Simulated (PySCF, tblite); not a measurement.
Species: C4H4BrF3Si.
Cartesian coordinates in Å at the GFN2-xTB level; atoms count from 1:
```xyz
13
C4H4BrF3Si angstrom
F     -3.055   -0.412   -0.645
C     -1.784    0.002   -0.889
C     -0.673   -0.846   -0.369
C     -0.972    0.458    0.275
C      0.362    0.244   -0.386
Si     1.877    0.057    0.686
F      3.019   -0.788   -0.030
F      1.572   -0.804    1.988
Br     2.758    1.936    1.329
H     -1.737    0.492   -1.859
H     -0.643   -1.862   -0.039
H     -1.247    0.770    1.259
H      0.520    0.754   -1.337
```

Jobs on this species (13 atoms, 104 electrons) with PySCF (density fitting). Hardware of each: Arm Neoverse N1, one thread, on a shared host. Times come from a shared host and carry two figures at best.

Problem. Rank these jobs by wall time, shortest first.
A. PBE0/pcSseg-1; shieldings, ring-centre shieldings, charges and field gradients, density and orbital grids written; 204 basis functions
C. CAM-B3LYP/def2-SVPD; 8 singlets by full TDDFT, 3 Tamm–Dancoff triplets, polarisability; 246 basis functions

Solution. A (84 s), C (2.6 min).

All jobs:

```csv
level and settings,work,basis functions,SCF cycles,wall time
PBE0/pcSseg-1,"shieldings, ring-centre shieldings, charges and field gradients, density and orbital grids written",204,12,84 s
CAM-B3LYP/def2-SVPD,"8 singlets by full TDDFT, 3 Tamm–Dancoff triplets, polarisability",246,11,2.6 min
```
